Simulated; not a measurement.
Ce IV, configuration [Xe] 6p1 (not the ground configuration). Calculated with a radial shooting solver on a logarithmic mesh with Libxc functionals: Dirac Kohn-Sham, PBEsol, spin-unpolarised, spherical densities, point nucleus; open shells fill j = l - 1/2 first.

Unscreened Slater integrals over Kohn-Sham orbitals (hartree). Large and small components are both included. Empty in this configuration: 6p3/2.

integral,value
"F0(6p1/2,6p1/2)",0.24388
"F0(6p1/2,5p3/2)",0.29986
"G2(6p1/2,5p3/2)",0.023426
"F0(6p1/2,5p1/2)",0.30151
"G0(6p1/2,5p1/2)",0.016770
"F0(6p1/2,5s1/2)",0.30513
"G1(6p1/2,5s1/2)",0.025558
"F0(6p1/2,6p3/2)",0.24011
"G2(6p1/2,6p3/2)",0.13227
"F0(5p3/2,5p3/2)",0.53762
"F2(5p3/2,5p3/2)",0.29202
"F0(5p3/2,5p1/2)",0.54814
"G2(5p3/2,5p1/2)",0.29579
"F0(5p3/2,5s1/2)",0.57097
"G1(5p3/2,5s1/2)",0.38211
"F0(5p3/2,6p3/2)",0.29206
"F2(5p3/2,6p3/2)",0.085507
"G0(5p3/2,6p3/2)",0.016434
"G2(5p3/2,6p3/2)",0.022924
"F0(5p1/2,5p1/2)",0.55955
"F0(5p1/2,5s1/2)",0.58442
"G1(5p1/2,5s1/2)",0.40209
"F0(5p1/2,6p3/2)",0.29364
"G2(5p1/2,6p3/2)",0.023235
"F0(5s1/2,5s1/2)",0.61394
"F0(5s1/2,6p3/2)",0.29708
"G1(5s1/2,6p3/2)",0.027166
"F0(6p3/2,6p3/2)",0.23659
"F2(6p3/2,6p3/2)",0.13112

The calculation behind this took 0.19 s on one thread (processor not recorded).
